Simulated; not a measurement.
All-electron atom: Am II in [Rn] 5f7 7s1 (the NIST ground configuration). Method: scalar-relativistic Kohn-Sham, exchange-only PBE, spin-unpolarised, spherical densities, finite nucleus; Fermi nuclear charge, rms radius 5.9048 fm; computed with a radial shooting solver on a logarithmic mesh with Libxc functionals.

Normalised radial functions P(r) = r R(r), r in bohr:

```
   r/bohr * 5d, o 7s, + 5f (the largest magnitude, 1.16, reaches the edge; | marks zero, & curves that meet)
0.0006259                             &
  0.00102                             &o
 0.001674                             &o
  0.00275                             &o
 0.004515                             &o
 0.007356                             &o
  0.01208                             &
  0.01984                            o+ *
  0.03257                           o +   *
  0.05306                            o|+       *
  0.08714                             | o+        *
   0.1431                             |o*     +
    0.235             *            o  |          +
   0.3828                         *   | &
   0.6286              +              | o                        *
    1.032        +              o     |                     *
    1.695               +             |o   *
    2.784                       +     *            o
    4.535                           + *          o
    7.446                             &  o
    12.23                             &
```

5d: eigenvalue -116.31 eV, 2 radial nodes at r = 0.149, 0.405 bohr, <r> = 0.824 bohr, 90 % of the charge inside 1.20 bohr. 7s: eigenvalue -8.519 eV, 6 radial nodes at r = 0.0145, 0.0601, 0.154, 0.337, 0.713, 1.66 bohr, <r> = 3.80 bohr, 90 % of the charge inside 5.54 bohr. 5f: eigenvalue -7.736 eV, 1 radial node at r = 0.409 bohr, <r> = 1.36 bohr, 90 % of the charge inside 2.24 bohr.

Run time: the run behind this needed 0.24 s on one thread (processor not recorded).
